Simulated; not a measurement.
Species: Mc0.6+. Configuration: [Rn] 5f14 6d10 7s(up 1, down 0.4) 7p3 (fractional occupations, a model configuration).

Calculated with a radial shooting solver on a logarithmic mesh with Libxc functionals: scalar-relativistic Kohn-Sham, PBE, spin-polarised, spherical densities, point nucleus; open shells are filled with parallel spins first (spin-orbit coupling, left out, can overturn this in heavy ions).

Energy parts (hartree):
total: -50657.3008
kinetic: 70740.3710
electron-nucleus: -138419.5259
Hartree: 17743.8042
exchange-correlation: -721.9501

Orbitals (lengths in bohr, moments of r in powers of bohr; r(max) is where P^2 peaks):
| orbital | occ. | eigenvalue (hartree) | <r^4> | r(max) | <1/r> |
|---|---|---|---|---|---|
| 1s up | 1 | -7688.177 | 5.028e-08 | 0.004770 | 209.5 |
| 1s down | 1 | -7688.175 | 5.028e-08 | 0.004770 | 209.5 |
| 2s up | 1 | -1588.660 | 5.998e-06 | 0.03209 | 49.10 |
| 2s down | 1 | -1588.659 | 5.998e-06 | 0.03209 | 49.10 |
| 2p up | 3 | -1154.377 | 8.055e-06 | 0.03070 | 32.56 |
| 2p down | 3 | -1154.376 | 8.055e-06 | 0.03070 | 32.56 |
| 3s up | 1 | -428.5027 | 0.0002169 | 0.09381 | 17.17 |
| 3s down | 1 | -428.5018 | 0.0002169 | 0.09381 | 17.17 |
| 3p up | 3 | -313.4512 | 0.0003487 | 0.1042 | 12.76 |
| 3p down | 3 | -313.4503 | 0.0003487 | 0.1042 | 12.76 |
| 3d up | 5 | -250.4115 | 0.0002848 | 0.08666 | 11.41 |
| 3d down | 5 | -250.4108 | 0.0002848 | 0.08666 | 11.41 |
| 4s up | 1 | -124.4070 | 0.004046 | 0.2086 | 7.433 |
| 4s down | 1 | -124.4058 | 0.004046 | 0.2086 | 7.433 |
| 4p up | 3 | -87.37830 | 0.007022 | 0.2377 | 5.821 |
| 4p down | 3 | -87.37704 | 0.007022 | 0.2377 | 5.821 |
| 4d up | 5 | -63.42721 | 0.008570 | 0.2408 | 5.188 |
| 4d down | 5 | -63.42588 | 0.008570 | 0.2408 | 5.188 |
| 4f up | 7 | -41.70335 | 0.007652 | 0.2024 | 4.817 |
| 4f down | 7 | -41.70210 | 0.007651 | 0.2024 | 4.817 |
| 5s up | 1 | -33.49055 | 0.05732 | 0.4146 | 3.516 |
| 5s down | 1 | -33.48849 | 0.05731 | 0.4146 | 3.516 |
| 5p up | 3 | -21.12900 | 0.1106 | 0.4820 | 2.796 |
| 5p down | 3 | -21.12698 | 0.1106 | 0.4820 | 2.796 |
| 5d up | 5 | -12.31324 | 0.1861 | 0.5291 | 2.393 |
| 5d down | 5 | -12.31059 | 0.1860 | 0.5291 | 2.393 |
| 5f up | 7 | -4.31199 | 0.4023 | 0.5770 | 1.972 |
| 5f down | 7 | -4.30848 | 0.4016 | 0.5769 | 1.972 |
| 6s up | 1 | -6.79930 | 0.9226 | 0.8116 | 1.623 |
| 6s down | 1 | -6.79414 | 0.9218 | 0.8116 | 1.623 |
| 6p up | 3 | -3.35792 | 2.412 | 0.9944 | 1.228 |
| 6p down | 3 | -3.35149 | 2.383 | 0.9945 | 1.230 |
| 6d up | 5 | -1.00527 | 9.819 | 1.254 | 0.8799 |
| 6d down | 5 | -0.98063 | 9.102 | 1.248 | 0.8920 |
| 7s up | 1 | -0.90583 | 30.77 | 1.793 | 0.6365 |
| 7s down | 0.4 | -0.84551 | 29.28 | 1.770 | 0.6486 |
| 7p up | 3 | -0.33898 | 162.0 | 2.562 | 0.4154 |
| 7p down | 0 | -0.26030 | 173.8 | 2.558 | 0.4133 |

The highest occupied level is 7p up at -9.224 eV. Spin moment in Bohr magnetons: 3.6.

Timing: the calculation behind this needed 0.42 s (wall time) on one thread (processor not recorded).
